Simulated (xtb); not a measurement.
xtb input (GFN2-xTB):

```bash
xtb mol.xyz --gfn 2 --sp --chrg -1 --uhf 0
```
mol.xyz:
```
4

Ge     0.00296084     0.00052946     0.43654162
F      1.34367754    -0.80431189    -0.52554518
F      0.01888352     1.56793281    -0.51943698
F     -1.37308847    -0.76550346    -0.50716583
```

Output:

```
           -------------------------------------------------
          |                Calculation Setup                |
           -------------------------------------------------

           -------------------------------------------------
          |                 G F N 2 - x T B                 |
           -------------------------------------------------

        Reference                      10.1021/acs.jctc.8b01176
      * Hamiltonian:
        H0-scaling (s, p, d)           1.850000    2.230000    2.230000
        zeta-weighting                 0.500000
      * Dispersion:
        s8                             2.700000
        a1                             0.520000
        a2                             5.000000
        s9                             5.000000
      * Repulsion:
        kExp                           1.500000    1.000000
        rExp                           1.000000
      * Coulomb:
        alpha                          2.000000
        third order                    shell-resolved
        anisotropic                    true
        a3                             3.000000
        a5                             4.000000
        cn-shift                       1.200000
        cn-exp                         4.000000
        max-rad                        5.000000

          ...................................................
          :                      SETUP                      :
          :.................................................:
          :  # basis functions                  22          :
          :  # atomic orbitals                  21          :
          :  # shells                            9          :
          :  # electrons                        26          :
          :  max. iterations                   250          :
          :  Hamiltonian                  GFN2-xTB          :
          :  restarted?                      false          :
          :  GBSA solvation                  false          :
          :  PC potential                    false          :
          :  electronic temp.          300.0000000     K    :
          :  accuracy                    1.0000000          :
          :  -> integral cutoff          0.2500000E+02      :
          :  -> integral neglect         0.1000000E-07      :
          :  -> SCF convergence          0.1000000E-05 Eh   :
          :  -> wf. convergence          0.1000000E-03 e    :
          :  Broyden damping             0.4000000          :
          :  net charge                         -1          :
          :  unpaired electrons                  0          :
          ...................................................

 iter      E             dE          RMSdq      gap      omega  full diag
   1    -16.4118296 -0.164118E+02  0.763E+00    6.04       0.0  T
   2    -16.5182485 -0.106419E+00  0.898E+00    7.69       1.0  T
   3    -16.5453727 -0.271242E-01  0.721E+00    7.59       1.0  T
   4    -16.5590090 -0.136362E-01  0.145E+00    7.21       1.0  T
   5    -16.5646062 -0.559725E-02  0.332E-01    7.54       1.0  T
   6    -16.5651345 -0.528274E-03  0.972E-02    7.47       1.0  T
   7    -16.5651339  0.594249E-06  0.119E-02    7.47       4.2  T
   8    -16.5651347 -0.758423E-06  0.287E-03    7.47      17.4  T
   9    -16.5651347 -0.357853E-07  0.775E-05    7.47     645.1  T
  10    -16.5651347 -0.110560E-10  0.271E-05    7.47    1847.8  T

   *** convergence criteria satisfied after 10 iterations ***

         #    Occupation            Energy/Eh            Energy/eV
      -------------------------------------------------------------
         1        2.0000           -0.5389593             -14.6658
       ...           ...                  ...                  ...
         7        2.0000           -0.2511029              -6.8329
         8        2.0000           -0.2441053              -6.6424
         9        2.0000           -0.2441053              -6.6424
        10        2.0000           -0.2357042              -6.4138
        11        2.0000           -0.2340384              -6.3685
        12        2.0000           -0.2340384              -6.3685
        13        2.0000           -0.1840581              -5.0085 (HOMO)
        14                          0.0904713               2.4618 (LUMO)
        15                          0.0904713               2.4618
        16                          0.2618068               7.1241
        17                          0.3131891               8.5223
        18                          0.3249489               8.8423
       ...                                ...                  ...
        21                          0.9339549              25.4142
      -------------------------------------------------------------
                  HL-Gap            0.2745293 Eh            7.4703 eV
             Fermi-level           -0.0467934 Eh           -1.2733 eV

 SCC (total)                   0 d,  0 h,  0 min,  0.004 sec
 SCC setup                      ...        0 min,  0.000 sec (  2.038%)
 Dispersion                     ...        0 min,  0.000 sec (  0.550%)
 classical contributions        ...        0 min,  0.000 sec (  0.317%)
 integral evaluation            ...        0 min,  0.001 sec ( 15.629%)
 iterations                     ...        0 min,  0.002 sec ( 54.944%)
 molecular gradient             ...        0 min,  0.001 sec ( 23.720%)
 printout                       ...        0 min,  0.000 sec (  2.491%)

         :::::::::::::::::::::::::::::::::::::::::::::::::::::
         ::                     SUMMARY                     ::
         :::::::::::::::::::::::::::::::::::::::::::::::::::::
         :: total energy             -16.561341925519 Eh    ::
         :: gradient norm              0.057340083109 Eh/a0 ::
         :: HOMO-LUMO gap              7.470323538705 eV    ::
         ::.................................................::
         :: SCC energy               -16.565134616122 Eh    ::
         :: -> isotropic ES            0.177845980019 Eh    ::
         :: -> anisotropic ES         -0.005602717964 Eh    ::
         :: -> anisotropic XC         -0.001450991638 Eh    ::
         :: -> dispersion             -0.001780360087 Eh    ::
         :: repulsion energy           0.003792690603 Eh    ::
         :: add. restraining           0.000000000000 Eh    ::
         :: total charge              -1.000000000000 e     ::
         :::::::::::::::::::::::::::::::::::::::::::::::::::::

           -------------------------------------------------
          |                Property Printout                |
           -------------------------------------------------

    * Orbital Energies and Occupations

         #    Occupation            Energy/Eh            Energy/eV
      -------------------------------------------------------------
         1        2.0000           -0.5389593             -14.6658
         2        2.0000           -0.5361620             -14.5897
         3        2.0000           -0.5361620             -14.5897
         4        2.0000           -0.3547058              -9.6520
         5        2.0000           -0.2575198              -7.0075
         6        2.0000           -0.2575198              -7.0075
         7        2.0000           -0.2511029              -6.8329
         8        2.0000           -0.2441053              -6.6424
         9        2.0000           -0.2441053              -6.6424
        10        2.0000           -0.2357042              -6.4138
        11        2.0000           -0.2340384              -6.3685
        12        2.0000           -0.2340384              -6.3685
        13        2.0000           -0.1840581              -5.0085 (HOMO)
        14                          0.0904713               2.4618 (LUMO)
Note: The following floating-point exceptions are signalling: IEEE_DENORMAL
normal termination of xtb
        15                          0.0904713               2.4618
        16                          0.2618068               7.1241
        17                          0.3131891               8.5223
        18                          0.3249489               8.8423
        19                          0.3249489               8.8423
        20                          0.9339549              25.4142
        21                          0.9339549              25.4142
      -------------------------------------------------------------
                  HL-Gap            0.2745293 Eh            7.4703 eV
             Fermi-level           -0.0467934 Eh           -1.2733 eV

     #   Z          covCN         q      C6AA      α(0)
     1  32 Ge       2.124     0.371   242.602    32.346
     2   9 F        0.708    -0.457    14.276     4.461
     3   9 F        0.708    -0.457    14.276     4.461
     4   9 F        0.708    -0.457    14.276     4.461

 Mol. C6AA /au·bohr⁶  :        679.801566
 Mol. C8AA /au·bohr⁸  :      36798.518767
 Mol. α(0) /au        :         45.730546

Wiberg/Mayer (AO) data.
largest (>0.10) Wiberg bond orders for each atom

 ---------------------------------------------------------------------------
     #   Z sym  total        # sym  WBO       # sym  WBO       # sym  WBO
 ---------------------------------------------------------------------------
     1  32 Ge   2.780 --     3 F    0.927     2 F    0.927     4 F    0.927
     2   9 F    0.960 --     1 Ge   0.927
     3   9 F    0.960 --     1 Ge   0.927
     4   9 F    0.960 --     1 Ge   0.927
 ---------------------------------------------------------------------------

Topologies differ in total number of bonds
Writing topology from bond orders to xtbtopo.mol

molecular dipole:
                 x           y           z       tot (Debye)
 q only:        0.011       0.002       1.647
   full:        0.009       0.002       1.349       3.430
molecular quadrupole (traceless):
                xx          xy          yy          xz          yz          zz
 q only:       -2.484       0.000      -2.484       0.051       0.009       4.967
  q+dip:       -2.333       0.000      -2.333       0.047       0.008       4.666
   full:       -1.932       0.000      -1.932       0.039       0.007       3.865

           -------------------------------------------------
          | TOTAL ENERGY              -16.561341925519 Eh   |
          | GRADIENT NORM               0.057340083109 Eh/α |
          | HOMO-LUMO GAP               7.470323538705 eV   |
           -------------------------------------------------

------------------------------------------------------------------------
------------------------------------------------------------------------
 total:
 SCF:
```
